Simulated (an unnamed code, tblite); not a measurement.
Removing and adding an electron: C12H14In2 (relaxed from a model of (H2In-mu-Ph)2, whose bonding it doesn't keep). Charge 0, multiplicity 1. Geometry: PBE-D4/def2-SVP. The unnamed code, gas phase; energy differences of separate SCF runs; the oxidised species was run as a doublet alone; the reduced species was run as a doublet alone.

Cartesian coordinates in Å:
```
In 1.1240 1.4155 -0.3409
H 0.7177 2.5701 -1.5808
H 1.9784 1.6871 1.1448
C 1.1871 -0.6798 -1.1073
C 1.5390 -1.7469 -0.2387
C 1.7692 -3.0410 -0.7266
C 1.6397 -3.3057 -2.1010
C 1.2871 -2.2746 -2.9840
C 1.0669 -0.9755 -2.4912
In -1.5146 -0.5883 -0.8605
H -1.7207 -2.2340 -0.3502
H -2.0061 0.1472 -2.3615
C -1.2906 0.8993 0.7885
C -0.9334 0.4688 2.0939
C -0.9662 1.3458 3.1873
C -1.3463 2.6862 3.0002
C -1.6986 3.1437 1.7221
C -1.6738 2.2576 0.6298
H 1.6374 -1.5592 0.8440
H 2.0458 -3.8512 -0.0337
H 1.8127 -4.3232 -2.4844
H 1.1837 -2.4791 -4.0614
H 0.7994 -0.1733 -3.1988
H -0.6249 -0.5776 2.2580
H -0.6894 0.9872 4.1912
H -1.3652 3.3778 3.8567
H -1.9957 4.1937 1.5720
H -1.9625 2.6296 -0.3673
```

In the def2 sets In takes a core potential; there is no spin–orbit coupling. The xTB rows come from tblite. HOMO above LUMO, or a gap near zero within one spin, warns that the state may not be the lowest or that an electron is smeared out.

| level | −HOMO (eV) | vertical IE (eV) | −LUMO (eV) | vertical EA (eV) | HOMO–LUMO gap (eV) | IE − EA (eV) | remarks |
| --- | --- | --- | --- | --- | --- | --- | --- |
| GFN2-xTB | 10.28 | 12.31 | 7.00 | 5.03 | 3.28 | 7.28 | – |
| PBE0-D4/def2-SVP | 7.11 | 8.50 | 1.47 | 0.25 | 5.65 | 8.25 | HOMO above zero (-1 doublet) |

Q: Estimate the rows for GFN1-xTB, PBE-D4/def2-SVP.

A: 
```csv
level,−HOMO (eV),vertical IE (eV),−LUMO (eV),vertical EA (eV),HOMO–LUMO gap (eV),IE − EA (eV),remarks
GFN1-xTB,10.40,12.41,6.97,5.00,3.43,7.40,–
PBE-D4/def2-SVP,5.94,8.06,2.23,0.42,3.71,7.64,"HOMO above zero (-1 doublet), gap within one spin near zero (+1 doublet)"
```

   A HOMO above zero means that the electron is unbound at that level or that self-interaction error raises the level; the energy of removing that electron tells which. Raw xTB energy differences between charge states are shifted by several eV; the methods need an empirical correction for them. Sets without diffuse functions give affinities that are too small.

Wall-clock times with 28 atoms in the input: PBE-D4/def2-SVP single point in the unnamed code (3 runs), 7.5 to 21 s each on 4 threads; PBE0-D4/def2-SVP single point in the unnamed code (3 runs), 16 to 60 s each on 4 threads. They ran on Arm Neoverse V1. The hosts were shared with other jobs. The unnamed code was a development build.
